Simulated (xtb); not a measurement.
xtb input:

```bash
xtb mol.xyz --gfn 1 --sp --chrg 0 --uhf 1
```
mol.xyz:
```
7

C     -1.15705442     0.06657306    -0.33124064
F     -1.77104671    -0.89282461    -1.01327354
F     -1.64448892     0.17430921     0.89059999
C      0.31696653     0.10632417    -0.49266213
Cl     1.10543096    -1.31862199     0.31483041
Cl     0.96583694     1.63616171     0.13174369
H      0.56879397     0.03108005    -1.54428130
```

Problem. Predict the final energy.

Solution. -23.46935 Eh (GFN1-xTB).
